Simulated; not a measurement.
Saddle point of CH₅BF₂S, closed shell (BHSF₂ ([F][B]([F])[SH]) + CH₄ → CH₃BF₂ ([CH3][B]([F])[F]) + H₂S; bonds formed: B1–C6, S2–H5; bonds broken: B1–S2, H5–C6), PBE0-D4/def2-TZVP structure:

```xyz
10
angstrom
B 0.1446 -0.7120 -0.3890
S 1.1948 0.6875 -1.5175
F -0.7043 -1.3348 -1.2285
F 1.0103 -1.4524 0.3291
H 0.0867 0.7240 -0.2892
C -0.7980 0.2725 0.7232
H 2.1912 0.7751 -0.6211
H -1.2618 -0.6318 1.1294
H -0.2641 0.7708 1.5323
H -1.5993 0.9009 0.3313
```

Energies are electronic, without zero-point energy. Barriers and step energies count from the start structure reached by relaxing down the imaginary mode; all methods use the PBE0-D4 structures, on which another method's saddle can fall below an end. Computed with an electronic-structure code (basis: def2-TZVPP, with def2-QZVPP for the basis limit); correlated methods freeze the cores. B3LYP uses VWN-RPA correlation. Extrapolation: Hartree–Fock as exp(−7.88 √X), correlation as X^−2.97.

| method | barrier (kcal/mol) | step energy (kcal/mol) |
| --- | --- | --- |
| SPW92 | 32.37 | 9.27 |
| PBE-D4 | 42.38 | 11.15 |
| BLYP-D4 | 49.57 | 10.79 |
| r2SCAN-D4 | 45.49 | 11.14 |
| B97M-V | 50.63 | 11.21 |
| PBE0-D4 | 46.09 | 10.59 |
| B3LYP-D4 | 52.00 | 10.36 |
| r2SCAN0-D4 | 48.06 | 10.57 |
| BHLYP-D4 | 57.04 | 9.81 |
| CAM-B3LYP-D4 | 52.93 | 9.67 |
| wB97X-V | 51.77 | 9.99 |
| wB97M-V | 50.95 | 9.59 |
| B2PLYP | ? | 10.81 |
| PBE-QIDH | 49.43 | 10.59 |
| RPA on PBE | 52.88 | 10.09 |
| HF | ? | 10.19 |
| MP2 | ? | 10.88 |
| CCSD | 55.94 | 9.76 |
| CCSD(T) | 52.77 | 10.12 |

Task: Fill in the withheld barriers. (To be estimated.)

Result: The calculation gives: HF 72.42; MP2 50.44; B2PLYP 53.34 kcal/mol. Each is the energy of the saddle less that of the start structure, by the same method.

For comparison, the barrier by CCSD(T) at an estimated basis limit (MP2 extrapolated from triple and quadruple zeta, plus CCSD(T) − MP2 in triple zeta) is 52.02 kcal/mol.

No T1 diagnostic of these runs exceeds 0.012.

Labels in which every atom is bracketed show which atoms are joined, not bond orders.

For scale, one of the runs: CCSD(T)/def2-TZVPP, 236 basis functions, launched by `dft run in.yaml --threads 4 --pin off --events-out ev --progress --plain --max-ram 9574MiB`. Time: 2.5 min of wall clock on 4 CPU threads of an Intel Xeon; the host was shared. Peak host memory: 4.6 GiB.
